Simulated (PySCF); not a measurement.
How the electrostatic solvation energy scales with the dielectric constant

System: silicon monosulfide (SSi), singlet, at a GFN2-xTB geometry. Level: PySCF with B3LYP/6-31G. Sums are taken with unrounded values, so a last digit can differ.

IEF-PCM at a fixed geometry gives E(solvent) - E(gas) = -2.64 kcal/mol in dimethylsulfoxide (ε = 46.826). Other solvents: methanol (ε = 32.613), 2-propanol (ε = 19.264), dichloromethane (ε = 8.93), chloroform (ε = 4.7113).

**Question.** Estimate the other solvents by scaling with f(ε) = (ε - 1)/(2ε + 1) (Onsager, for a dipole).

**Answer.** f = 0.4842 for dimethylsulfoxide; each estimate is -2.64 × f(ε)/0.4842.
| solvent | f(ε) | estimate (kcal/mol) | IEF-PCM run (kcal/mol) |
|---|---|---|---|
| methanol | 0.4774 | -2.61 | -2.60 |
| 2-propanol | 0.4621 | -2.52 | -2.50 |
| dichloromethane | 0.4205 | -2.30 | -2.23 |
| chloroform | 0.3561 | -1.94 | -1.83 |
The scaling leaves out higher multipoles, the cavity's shape and the solute's polarisation. Cavity and dispersion terms are in neither column.
